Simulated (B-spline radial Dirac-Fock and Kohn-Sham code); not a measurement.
Ra²⁺: N5-O23O23 lines in intermediate coupling

System: Ra²⁺, 1s2 2s2 2p6 3s2 3p6 3d10 4s2 4p6 4d10 4f14 5s2 5p6 5d10 6s2 6p6, inside a Watson sphere of charge -2 and radius 2.2 Å (a model of the Madelung potential; inside it an electron's potential energy is raised by 13.1 eV).

The computed values come from an atomic code on a B-spline grid: relaxed Dirac-Fock hole states (ΔSCF) with Breit and QED corrections and a finite nucleus. The two-hole levels come from diagonalising the Coulomb interaction among the jj configurations; intensities are independent-particle Coulomb rates. Kinetic energies are from the vacuum level. Electron correlation is not included.

```tsv
kinetic energy (eV)	J	leading jj holes (weight)	leading LS term (weight)
179.2	0	O2O2 (1.00)	³P0 (0.61)
219.8	2	O2O3 (1.00)	¹D2 (0.71)
222.4	1	O2O3 (1.00)	³P1 (1.00)
256.1	0	O3O3 (1.00)	¹S0 (0.61)
260.9	2	O3O3 (1.00)	³P2 (0.71)
```

The intensity is shared as follows: 219.8 eV 73.2 %, 260.9 eV 20.2 %, 179.2 eV 4.8 %, 222.4 eV 1.3 %, 256.1 eV 0.4 %.

The strongest line, by its leading LS label ¹D2, lies at 219.8 eV. The mean weight of the leading component is 1.00 in jj and 0.73 in LS coupling, so jj labels describe these levels better.
